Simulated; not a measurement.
A set of 12 reactions (hydrogenolysis), with CCSD(T)/CBS values in kJ/mol:

```csv
reaction,ΔE
`O[SiH]1NC1(F)F` + H₂ → `FC1(F)N[SiH2]1` + H₂O,96.8
`O=[CH][GaH][SiH3]` + H₂ → `[SiH3][GaH2]` + `C=O`,-35.1
`[CH3][Al]([NH2])[SiH3]` + H₂ → `[CH3][AlH][SiH3]` + NH₃,84.9
`CCCCC(=O)CC` + H₂ → `CCCC(=O)CC` + CH₄,-69.6
`CO[Si](O)(F)Cl` + H₂ → `CO[SiH](F)Cl` + H₂O,87.3
`CCCCC(=O)CC` + H₂ → `CCC(=O)CC` + `CC`,-65.7
`CC#CB(O)[SiH3]` + H₂ → `CC#CBO` + SiH₄,-37.0
`CCCCSCC` + H₂ → `CCSC` + `CCC`,-56.4
`CC(F)C[SiH3]` + H₂ → `CC(C)F` + SiH₄,-29.9
`[SiH3]N([SiH3])B(Cl)Cl` + H₂ → `[SiH3]N([SiH3])BCl` + HCl,54.6
`[CH3][Sn]([NH2])([NH2])[NH2]` + H₂ → `[NH2][SnH]([NH2])[NH2]` + CH₄,-27.7
`C=CC(=S)OC` + H₂ → `C=CC=S` + CH₃OH,-15.6
```

Isolated molecules relaxed with PBE0-D4/def2-TZVP; ΔE leaves out vibrations. CCSD(T)/CBS adds triple-zeta CCSD(T) − MP2 to the extrapolated MP2 energy (def2 sets, frozen cores). This one scheme is used for every species. DFT in def2-TZVPP. def2 core potentials past Kr. For Ga, Sn outer-core shells are correlated without core-valence functions, which leaves a few kJ/mol of doubt a bond. Scalar relativity is left out up to krypton. One conformer a species, not always the lowest.

Q: Give the mean, mean absolute and largest difference (level minus CCSD(T)/CBS, kJ/mol) for: revPBE-D4, B97M-V, PBE0-D4, r2SCANh-D4, B2PLYP, revPBE, PBE0, r2SCANh, r2SCAN0, CAM-B3LYP, HF/def2-SVP, SCS-MP2/def2-TZVPP, HF/CBS(def2), CCSD/CBS(def2). (Best estimate.)

A: Computed: 
```
             level   mean  mean absolute  largest
         revPBE-D4    6.1            7.2     20.2
            B97M-V   -5.0            9.2    -21.4
           PBE0-D4   -1.9            4.7     -8.6
        r2SCANh-D4    1.3            5.5     14.0
            B2PLYP   -5.7            6.1    -13.0
            revPBE   -8.5           10.0    -20.6
              PBE0   -7.7            7.9    -14.9
           r2SCANh   -0.9            5.7     11.5
           r2SCAN0   -3.2            6.0    -12.2
         CAM-B3LYP   -9.9           10.1    -18.4
       HF/def2-SVP  -26.9           26.9    -39.5
SCS-MP2/def2-TZVPP   -1.5            2.6     -7.9
      HF/CBS(def2)  -23.6           23.6    -33.7
    CCSD/CBS(def2)   -5.0            5.0     -7.6
```

The largest T1 diagnostic in the set is 0.017, for `O=[CH][GaH][SiH3]` (customary mark 0.02).

CCSD(T)/CBS is a level of theory with its own doubt, and the functionals carry their triple-zeta basis error, so these figures describe this set and don't rank the functionals.

Wall-clock times of runs on species here (2 to 22 atoms): revPBE-D4/def2-TZVPP single point (33 runs), 0.1 to 15 s each on 2 to 4 threads, plus one NVIDIA H100 GPU for 4 of the runs; PBE0-D4/def2-TZVPP single point (33 runs), 0.05 to 15 s each on 2 to 4 threads, plus one NVIDIA H100 GPU for 4 of the runs; B97M-V/def2-TZVPP single point (33 runs), 0.15 to 15 s each on 2 to 4 threads, plus one NVIDIA H100 GPU for 4 of the runs; PBE0-D4/def2-TZVP vibrational analysis (30 runs), 0.15 s to 5.1 min each on 2 to 4 threads, plus one NVIDIA H100 GPU for one of the runs. They ran on various AMD EPYC, Arm Neoverse and Intel Xeon processors (where recorded). Some hosts and some GPUs were shared, and the program was a development build.
